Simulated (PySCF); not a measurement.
BiCl2, charge +1, singlet, at a GFN2-xTB geometry (such geometries of metal compounds can be far from the true shape) (core potentials on Bi).

PySCF was given this input:
```python
from pyscf import gto, scf, dft, solvent

mol = gto.M(
    atom='''
Bi    0.30241165    0.06957702    0.36408740
Cl    0.54943224    0.17443041   -2.02413652
Cl   -2.02591265   -0.51412999    0.24653333
''',
    basis='def2-svp',
    ecp={'Bi': 'def2-svp'},
    charge=1,
    verbose=4,
)

mf = dft.RKS(mol)
mf.xc = 'm062x'
mf = mf.PCM()
mf.with_solvent.method = 'IEF-PCM'
mf.with_solvent.eps = 46.826
mf.kernel()
```

Q: What does this run give for the Mulliken (on the basis functions themselves) charges in atom order, total energy, HOMO-LUMO gap, HOMO energy, number of basis functions, nuclear repulsion energy?

A: 
```
Item                                                                                        Result
------------------------------------------------------------------  ------------------------------
Mulliken (on the basis functions themselves) charges in atom order  Bi1 1.55, Cl2 -0.27, Cl3 -0.27
total energy                                                                         -1134.4577 Eh
HOMO-LUMO gap                                                                              6.91 eV
HOMO energy                                                                              -11.04 eV
number of basis functions                                                                       62
nuclear repulsion energy                                                               215.8629 Eh
```
